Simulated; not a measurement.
Geometry optimisation, RKS B3LYP-D4/STO-3G.

The input (input.yaml):

```yaml
crystal:
  periodic: [false, false, false]
  atoms:
    - { symbol: C, position_ang: [-1.28773, 0.8019, -0.72191] }
    - { symbol: B, position_ang: [-0.53498, -0.4506, -0.139] }
    - { symbol: B, position_ang: [0.16151, -1.64165, 0.40385] }
    - { symbol: Si, position_ang: [1.38668, -0.16777, 0.6383] }
    - { symbol: H, position_ang: [-1.08627, 1.7177, -0.16404] }
    - { symbol: H, position_ang: [-1.02093, 1.00287, -1.76162] }
    - { symbol: H, position_ang: [-2.36834, 0.65526, -0.70304] }
    - { symbol: H, position_ang: [0.46745, -2.71321, 0.74279] }
    - { symbol: H, position_ang: [1.58271, 1.2892, 0.46232] }
    - { symbol: H, position_ang: [2.6999, -0.4937, 1.24235] }
basis:
  gaussian: { orbitals: STO-3G }
hamiltonian:
  xc: b3lyp
  dispersion: d4
relax:
  f_tol: 0.02
  max_steps: 40
scf:
  lower_state_search: "off"
output:
  orbitals: {}
```

Command:

```bash
$ dft run input.yaml --threads 1 --pin off --max-ram 2048MiB --backend cpu --events-out ev --progress --plain --runs-dir out
```

Task: Where does it end, and by what steps?

Result: The run converged. The force dipped under the threshold on the way, but the program's further checks kept it going. Limits of this set-up: minimal basis. After 14 steps the energy has fallen by 0.217 eV; H5 moved furthest, 0.20 Å.

```
step  energy less start (eV)  largest force component (eV/Å)  accepted
   0                  0.0000                           1.427       yes
   1                 -0.1297                           0.495       yes
   2                 -0.1526                           0.354       yes
   3                 -0.1687                           0.304       yes
   4                 -0.1931                           0.533       yes
   5                 -0.2056                           0.565       yes
   6                 -0.2065                           0.180       yes
   7                 -0.2162                           0.069       yes
   8                 -0.2167                           0.022       yes
   9                 -0.2169                           0.007       yes
  10                 -0.2170                           0.015       yes
  11                 -0.2168                           0.076        no
  12                 -0.2171                           0.015       yes
  13                 -0.2165                           0.154        no
  14                 -0.2173                           0.008       yes
```

```xyz
10
Properties=species:S:1:pos:R:3
C -1.322 0.808 -0.728
B -0.597 -0.436 -0.139
B 0.233 -1.494 0.459
Si 1.558 -0.251 0.687
H -1.264 1.687 -0.067
H -0.936 1.103 -1.717
H -2.391 0.568 -0.854
H 0.339 -2.608 0.753
H 1.516 1.158 0.353
H 2.864 -0.536 1.253
```

Whether the end is a true minimum wasn't checked by a vibrational analysis.

The run took 31 s on 1 thread of AMD EPYC 7R43 64-Core Processor (Zen 3), on a shared host, peak memory 0.12 GiB.
